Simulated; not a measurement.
Reactions of `C[SiH2]C(Cl)Cl`.

Computed with an electronic-structure code on PBE0-D4/def2-TZVP structures; ΔE is electronic, products minus reactants. CBS: MP2 limit from def2 TZ/QZ plus the TZ coupled-cluster correction, frozen cores. This one scheme is used for every species. Functionals use def2-TZVPP. B3LYP here is the variant with VWN-RPA as its local correlation; programs differ in this. Elements past krypton have def2 core potentials. For I outer-core shells are correlated without core-valence functions, which leaves a few kJ/mol of doubt a bond. Each species was taken in one conformer, which may not be the lowest.

```
                                               reaction  r2SCAN-D4 (kJ/mol)  B3LYP-D4 (kJ/mol)  ωB97M-V (kJ/mol)  CCSD/CBS(def2) (kJ/mol)
          `C[SiH2]C(Cl)Cl` + H₂ → `[SiH3]C(Cl)Cl` + CH₄                 -16                -21               -18                      -23
                  `C[SiH2]C(Cl)Cl` → `ClCCl` + `C[SiH]`                 249                227               229                      228
               `C[SiH2]C(Cl)Cl` → `Cl[C]Cl` + `C[SiH3]`                 333                326               336                      339
          `C[SiH2]C(Cl)Cl` + PH₃ → `C[SiH2]P` + `ClCCl`                 -26                -21               -19                      -23
`C[SiH2]C(Cl)Cl` + `B1CO1` → `CC1BO1` + `[SiH3]C(Cl)Cl`                  38                 36                38                       36
               `C[SiH2]C(Cl)Cl` → `CC(Cl)Cl` + `[SiH2]`                 279                254               255                      252
         `C[SiH2]C(Cl)Cl` + HI → `ClC(Cl)I` + `C[SiH3]`                  67                 65                72                       65
                  `C[SiH2]C(Cl)Cl` → `CC([SiH3])(Cl)Cl`                  37                 36                36                       35
        `C[SiH2]C(Cl)Cl` + NH₃ → `N[SiH2]C(Cl)Cl` + CH₄                 -58                -59               -57                      -58
                     `C[SiH2]C(Cl)Cl` → `C[SiH](Cl)CCl`                -179               -175              -179                     -182
```

Task: Give the CCSD(T)/CBS values in the same order. (Best estimate.)

Result: Computed: -18, 234, 336, -22, 36, 258, 63, 33, -56, -178 kJ/mol.

Largest T1 diagnostic: 0.020, for `Cl[C]Cl`.

Wall-clock times of runs on species here (2 to 11 atoms): PBE0-D4/def2-TZVPP single point (20 runs), 0.05 to 4.4 s each; B3LYP-D4/def2-TZVPP single point (20 runs), 0.1 to 7 s each; B97M-V/def2-TZVPP single point (17 runs), 0.15 to 13 s each; wB97M-V/def2-TZVPP single point (20 runs), 0.15 to 16 s each; PBE0-D4/def2-TZVP relaxation (20 runs), 0.15 to 61 s each; PBE0-D4/def2-TZVP vibrational analysis (17 runs), 0.15 s to 3.5 min each. They ran on 2 to 4 threads of various AMD EPYC, Arm Neoverse and Intel Xeon processors (where recorded). Some hosts were shared with other jobs. The program was a development build.
